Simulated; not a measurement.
Reactions of CH3F3Ti (`[CH3][Ti]([F])([F])[F]`).

Calculated with an electronic-structure code (gas phase, PBE0-D4/def2-TZVP geometries, no zero-point term in ΔE). CCSD(T)/CBS adds triple-zeta CCSD(T) − MP2 to the extrapolated MP2 energy (def2 sets, frozen cores). Double bonds are as drawn, so ΔE can hold a change between cis and trans. Functionals use def2-TZVPP. def2 core potentials past Kr. For I, Sn, Ti, Zr outer-core shells are correlated without core-valence functions, which leaves a few kJ/mol of doubt a bond. Scalar relativity is left out up to krypton. Each species was taken in one conformer, which may not be the lowest.

| reaction | ωB97M-V (kJ/mol) | B2PLYP (kJ/mol) | PBE0-D4 (kJ/mol) | CCSD/CBS(def2) (kJ/mol) | CCSD(T)/CBS(def2) (kJ/mol) |
| --- | --- | --- | --- | --- | --- |
| `[CH3][Ti]([F])([F])[F]` + `FC(F)(F)COBCl` → `FC(F)(F)C[O][Ti]([F])([F])[F]` + `CBCl` | -23 | -33 | -30 | -18 | -23 |
| `[CH3][Ti]([F])([F])[F]` + `O/C=C(/F)I` → `[F][Ti]([F])([F])[I]` + `C/C(F)=C\O` | -169 | -186 | -177 | -160 | -167 |
| `[CH3][Ti]([F])([F])[F]` + `C[O][Sn][NH2]` → `[NH2][Ti]([F])([F])[F]` + `C[O][Sn][CH3]` | -15 | -20 | -20 | -9 | -14 |
| `[CH3][Ti]([F])([F])[F]` + `C[N](C)[Zr]([Cl])([N](C)C)[N](C)C` → `[CH3][Ti]([F])([F])[Cl]` + `C[N](C)[Zr]([F])([N](C)C)[N](C)C` | 26 | 23 | 27 | 25 | 25 |
| `[CH3][Ti]([F])([F])[F]` + `CC1=CC(C(F)(F)F)=[O+][Ti-]([OH])([Cl])([Cl])[O]1` → `CC1=CC(C(F)(F)F)=[O+][Ti-]([F])([F])([F])[O]1` + `[CH3][Ti]([OH])([Cl])[Cl]` | -12 | -11 | -9 | -16 | -11 |

Largest T1 diagnostic: 0.024, for `[NH2][Ti]([F])([F])[F]`.

Wall times of runs on species here (5 to 29 atoms): PBE0-D4/def2-TZVPP single point (16 runs), 1.4 to 8 s each on 2 to 11 threads, plus one NVIDIA H100 GPU for 6 of the runs; CCSD(T)/def2-TZVPP single point (16 runs), 4.1 s to 4.5 min each on 2 to 11 threads, plus one NVIDIA H100 GPU for 7 of the runs. They ran on various AMD EPYC, Arm Neoverse and Intel Xeon processors (where recorded). Some hosts and some GPUs were shared with other jobs. The program was a development build.
